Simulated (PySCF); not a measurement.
SMILES FC(F)(F)[CH2][GeH3] (C₂H₅F₃Ge) (GFN2-xTB optimised geometry):

```
11

F      2.155     0.250     0.000
C      0.813     0.250     0.000
F      0.433     1.541     0.000
F      0.432    -0.244     1.193
C      0.190    -0.503    -1.127
Ge    -1.762    -0.302    -0.876
H      0.515    -1.541    -1.074
H      0.538    -0.076    -2.066
H     -2.129     1.137    -0.965
H     -2.155    -0.865     0.443
H     -2.442    -1.061    -1.967
```

Calculation: B3LYP/def2-TZVP (PySCF).

Task: What are the frontier orbital energies and the dipole moment?

Result: HOMO-2 -9.66 eV, HOMO-1 -9.63 eV, HOMO -9.28 eV, LUMO 0.44 eV, LUMO+1 0.93 eV; dipole moment 2.16 D.

On the same geometry PBE/def2-TZVP in PySCF gives HOMO-2 -8.50 eV, HOMO-1 -8.46 eV, HOMO -8.13 eV, LUMO -0.07 eV, LUMO+1 0.41 eV; dipole moment 2.00 D.

Meta-Löwdin charges at B3LYP/def2-TZVP: F1 -0.28, C2 0.79, F3 -0.29, F4 -0.29, C5 -0.44, Ge6 0.39, H7 0.14, H8 0.14, H9 -0.05, H10 -0.05, H11 -0.07.
